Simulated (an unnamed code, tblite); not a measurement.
Spin states of Co(C5H4Br)(CO)2 (C₇H₄BrCoO₂), formally d⁸, each relaxed with r2SCAN-D4/def2-SVP in the unnamed code. Electronic energies in the gas phase.

The 6-31G sets use Cartesian d functions. The xTB rows come from tblite. B3LYP takes the VWN-RPA correlation. HSE06 is defined as in plane-wave codes, on full-range PBE exchange. Correlated methods freeze 23 core orbitals; core or outer-core shells of Co, Br are correlated, in sets that lack core-valence functions.

Singlet geometry:

```xyz
15

Co   -0.391    0.340   -0.494
C     1.463   -0.218    0.215
Br    3.151    0.155   -0.522
C     0.815    0.576    1.219
C    -0.392   -0.098    1.530
C    -0.459   -1.320    0.752
C     0.701   -1.408   -0.052
H     1.185    1.511    1.634
H    -1.149    0.242    2.237
H    -1.275   -2.043    0.780
H     0.975   -2.199   -0.748
C     0.124    1.159   -1.924
O     0.480    1.704   -2.876
C    -2.056    0.683   -0.780
O    -3.171    0.915   -0.972
```

Triplet geometry:

Cartesian coordinates in Å:
```
Co 0.266 -0.838 -0.335
C -0.543 0.627 1.331
Br -0.356 0.342 3.176
C 0.403 1.299 0.505
C -0.129 1.297 -0.819
C -1.338 0.544 -0.819
C -1.585 0.104 0.524
H 1.314 1.789 0.846
H 0.329 1.772 -1.687
H -1.993 0.380 -1.675
H -2.443 -0.465 0.881
C 1.039 -1.941 0.918
O 1.635 -2.630 1.616
C 1.328 -1.108 -1.794
O 2.073 -1.173 -2.667
```

Run but left out: HF/6-31G (singlet: restricted singlet, unstable in another Hartree–Fock run and untested here); HF/def2-SVP, MP2/def2-SVP, CCSD/def2-SVP, CCSD(T)/def2-SVP (flagged by the program: large difference); HF/def2-TZVP, MP2/def2-TZVP (singlet: restricted singlet, unstable towards broken spin symmetry).

Only these spin states were relaxed.

| level | triplet − singlet (kJ/mol) | lowest of these | remarks |
| --- | --- | --- | --- |
| GFN1-xTB | 173.9 | singlet | – |
| GFN2-xTB | 178.6 | singlet | – |
| LDA (SPW92)/def2-TZVP | 171.5 | singlet | restricted SCF unstable in HF (singlet) |
| PBE-D4/def2-TZVP | 119.1 | singlet | – |
| r2SCAN-D4/def2-TZVP | 85.5 | singlet | restricted SCF unstable in HF (singlet) |
| B3LYP-D4/6-31G | 53.3 | singlet | restricted SCF unstable in HF (singlet) |
| B3LYP-D4/def2-TZVP | 51.4 | singlet | restricted SCF unstable in HF (singlet) |
| PBE0-D4/def2-TZVP | 50.8 | singlet | restricted SCF unstable in HF (singlet) |
| HSE06-D4/def2-TZVP | 50.5 | singlet | restricted SCF unstable in HF (singlet) |
| RPA@PBE/def2-TZVP | 97.3 | singlet | – |

```csv
state,donor atoms,mean metal–ligand distance (Å),range (Å),Mulliken spin on the metal (PBE0)
singlet,7,1.982,1.72–2.11,0
triplet,7,2.139,1.82–2.36,1.82
```

⟨S²⟩ at PBE0-D4/def2-TZVP: singlet 0.00 (pure 0.00), triplet 2.06 (pure 2.00).

Change of the triplet − singlet gap on mixing in exact exchange, in kJ/mol: PBE to PBE0 (25 % exact exchange) -68.3.

The xTB methods have no spin-polarisation term.

Run times: 22 timed runs behind this (inputs of 15 atoms), on 1 to 2 threads of AMD EPYC 7R13, plus one NVIDIA H100 GPU for 16 of the runs. Among them: PBE-D4/def2-TZVP single point in the unnamed code (2 runs), 4.6 to 8 s each on one NVIDIA H100 GPU, with 2 threads; PBE0-D4/def2-TZVP single point in the unnamed code (2 runs), 3.3 to 10 s each on one NVIDIA H100 GPU, with 2 threads; B3LYP-D4/def2-TZVP single point in the unnamed code (2 runs), 8.5 to 9.5 s each on one NVIDIA H100 GPU, with 2 threads; B3LYP-D4/6-31G single point in the unnamed code (2 runs), 9 to 19 s each on 2 threads; r2SCAN-D4/def2-SVP relaxation in the unnamed code (2 runs), 14 to 57 s each on one NVIDIA H100 GPU, with 2 threads. Each time covers all that its run computed. The hosts and some GPUs were shared, and the unnamed code was a development build.
